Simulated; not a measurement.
The plutonium ion Pu2+, 92 electrons, occupied as [Rn] 5f5 6f1 (not the ground configuration). All-electron calculation, scalar-relativistic Kohn-Sham, Wu-Cohen GGA, spin-unpolarised, spherical densities, finite nucleus; Fermi nuclear charge, rms radius 5.8948 fm. Program: a radial shooting solver on a logarithmic mesh with Libxc functionals.

Unscreened Slater integrals over Kohn-Sham orbitals (hartree).

| integral | value |
|---|---|
| F0(6f,6f) | 0.14979 |
| F2(6f,6f) | 0.083483 |
| F4(6f,6f) | 0.056270 |
| F6(6f,6f) | 0.041839 |
| F0(6f,5f) | 0.19085 |
| F2(6f,5f) | 0.022115 |
| F4(6f,5f) | 0.0077781 |
| F6(6f,5f) | 0.0045878 |
| G0(6f,5f) | 0.0057271 |
| G2(6f,5f) | 0.0060534 |
| G4(6f,5f) | 0.0045796 |
| G6(6f,5f) | 0.0035365 |
| F0(6f,6p) | 0.18823 |
| F2(6f,6p) | 0.029870 |
| G2(6f,6p) | 0.0034926 |
| G4(6f,6p) | 0.0030064 |
| F0(6f,6s) | 0.18992 |
| G3(6f,6s) | 0.0024752 |
| F0(5f,5f) | 0.70467 |
| F2(5f,5f) | 0.34794 |
| F4(5f,5f) | 0.22584 |
| F6(5f,5f) | 0.16524 |
| F0(5f,6p) | 0.58311 |
| F2(5f,6p) | 0.26609 |
| G2(5f,6p) | 0.18472 |
| G4(5f,6p) | 0.13522 |
| F0(5f,6s) | 0.66426 |
| G3(5f,6s) | 0.21724 |
| F0(6p,6p) | 0.52539 |
| F2(6p,6p) | 0.28847 |
| F0(6p,6s) | 0.57234 |
| G1(6p,6s) | 0.35718 |
| F0(6s,6s) | 0.64186 |

Derived for the open shells (J is the average intra-shell exchange parameter used in DFT+U). 5f: F4/F2 = 0.649, F6/F2 = 0.475, J = (286 F2 + 195 F4 + 250 F6)/6435 = 0.02873 hartree. 6f: F4/F2 = 0.674, F6/F2 = 0.501, J = (286 F2 + 195 F4 + 250 F6)/6435 = 0.007041 hartree.

Timing: the run behind this needed 0.25 s (wall time) on one thread (processor not recorded).
